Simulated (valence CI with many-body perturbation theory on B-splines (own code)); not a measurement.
# Hyperfine factors and g values of Ts66+

Computed by valence CI with perturbative core correlation (CI+MBPT): five valence electrons over a frozen Dirac-Fock core [Kr] 4d10, a basis of 7 s, 7 p, 7 d, 7 f, 4 g, 2 h functions for each j, with the one-electron correlation potential Σ1, the two-electron term Σ2, the three-electron term Σ3, Breit, model QED; selected CI, second order for the rest (own B-spline code, finite nucleus).

No measured spectrum was set against this ion. As an estimate, large intervals hold to a few tenths of a per cent, small ones and those within an open d or f shell to about a per cent. Among the levels kept, up to 430 cm⁻¹ of a level comes from second order outside the variational space, and about a tenth of that is noise between levels of different J, which matters for small intervals. Only levels of the ground parity were solved; by the run's estimate the other parity begins above the list, which can be wrong where configurations are misplaced. The start configuration was taken from a lighter ion of the sequence.

A/g_I is the dipole constant over the nuclear g factor μ/I (μ in nuclear magnetons, uniformly magnetised nucleus), B/Q the quadrupole constant per barn. Both hold the static response of the core; the bare values leave it out. Large factors of s and p1/2 electrons are usually good to 5 to 10 %; those of open d and f shells near neutrality can be off by tens of per cent, and small factors of p3/2, d and f electrons come from cancelling terms and can be off by a factor of two or in sign, in half-filled shells by more. B is blank for J = 1/2, where it vanishes, and for nearly pure S terms. Energies count from the lowest level.

Levels are named by their leading jj configuration (3d3/2^4 stands for four electrons in 3d with j = 3/2), which in mixed levels can hold well under half, so a name can repeat and another be missing. Letters in brackets count levels of one name in rising energy.

```csv
Level,E (eV),g,A/g_I (MHz),A/g_I bare,B/Q (MHz/b),B/Q bare
(4f5/2^5) J=5/2,0.00,0.795,35300,34700,-39700,-35200
(4f5/2^4 4f7/2) J=7/2 [a],49.20,0.994,23700,24500,-32800,-29300
(4f5/2^4 4f7/2) J=5/2 [a],51.06,0.911,28900,29300,-23800,-20600
(4f5/2^4 4f7/2) J=3/2 [a],52.22,0.825,35000,35100,-12400,-10400
(4f5/2^4 4f7/2) J=1/2,55.19,0.049,79400,73900,,
(4f5/2^4 4f7/2) J=15/2,55.22,0.981,25400,26500,10100,7500
(4f5/2^4 4f7/2) J=9/2 [a],57.51,0.997,24100,25200,-10100,-9340
(4f5/2^4 4f7/2) J=11/2 [a],59.13,0.987,25000,26100,1830,1080
(4f5/2^4 4f7/2) J=13/2,60.02,0.977,25600,26600,-199,-987
(4f5/2^4 4f7/2) J=7/2 [b],63.48,1.022,22800,24100,3610,3060
(4f5/2^4 4f7/2) J=9/2 [b],66.92,1.024,23100,24500,27100,23600
(4f5/2^4 4f7/2) J=5/2 [b],69.13,1.173,14600,17100,9270,7780
(4f5/2^4 4f7/2) J=11/2 [b],71.29,1.045,22300,24000,54600,47200
(4f5/2^4 4f7/2) J=3/2 [b],72.05,1.415,-107,3950,23900,20600
(4f5/2^4 4f7/2) J=7/2 [c],87.47,1.177,14700,17400,62500,54100
(4f5/2^3 4f7/2^2) J=9/2 [a],102.40,1.061,19400,20600,-26800,-23900
(4f5/2^3 4f7/2^2) J=5/2 [a],104.55,0.925,28500,29200,-25400,-22200
(4f5/2^3 4f7/2^2) J=7/2 [a],105.34,1.091,17600,18900,-2060,-1790
(4f5/2^3 4f7/2^2) J=15/2 [a],105.37,1.038,22200,23700,-3890,-4390
(4f5/2^3 4f7/2^2) J=3/2 [a],106.47,0.791,35600,35100,812,467
(4f5/2^3 4f7/2^2) J=1/2,106.62,0.148,77600,74200,,
(4f5/2^3 4f7/2^2) J=11/2 [a],106.68,1.047,21000,22300,-16400,-14700
(4f5/2^3 4f7/2^2) J=17/2 [a],107.51,1.014,23200,24300,23500,19900
(4f5/2^3 4f7/2^2) J=13/2 [a],107.65,1.038,21900,23300,-10800,-9990
(4f5/2^3 4f7/2^2) J=5/2 [b],109.30,1.180,12500,14500,685,792
(4f5/2^3 4f7/2^2) J=7/2 [b],111.22,0.965,26600,27700,-1150,-1070
(4f5/2^3 4f7/2^2) J=9/2 [b],111.47,1.071,19800,21300,20800,17900
(4f5/2^3 4f7/2^2) J=21/2,111.95,1.017,23400,24700,50200,42900
(4f5/2^3 4f7/2^2) J=15/2 [b],112.31,1.001,23800,24900,5080,4350
(4f5/2^3 4f7/2^2) J=19/2,112.36,1.017,23200,24500,38200,32600
(4f5/2^3 4f7/2^2) J=3/2 [b],112.77,1.616,-14500,-10000,15000,12900
(4f5/2^3 4f7/2^2) J=17/2 [b],113.27,0.990,24800,26000,-241,-176
(4f5/2^3 4f7/2^2) J=9/2 [c],113.41,1.032,22300,23700,1350,1080
(4f5/2^3 4f7/2^2) J=13/2 [b],113.65,0.993,25100,26300,2720,2200
(4f5/2^3 4f7/2^2) J=11/2 [b],113.71,0.990,24900,26100,947,687
(4f5/2^3 4f7/2^2) J=13/2 [c],114.97,1.006,23500,24600,30.1,100
(4f5/2^3 4f7/2^2) J=9/2 [d],116.37,1.029,22900,24400,2960,2320
(4f5/2^3 4f7/2^2) J=11/2 [c],116.59,1.127,16700,18800,39700,34200
(4f5/2^3 4f7/2^2) J=5/2 [c],117.71,0.855,32800,33000,19200,16600
(4f5/2^3 4f7/2^2) J=15/2 [c],118.44,1.053,21100,22600,13500,10800
```

Run time: the calculation behind this took 6.6 min (wall time) on one thread of Arm Neoverse V2. The host was shared, so the time is rough.
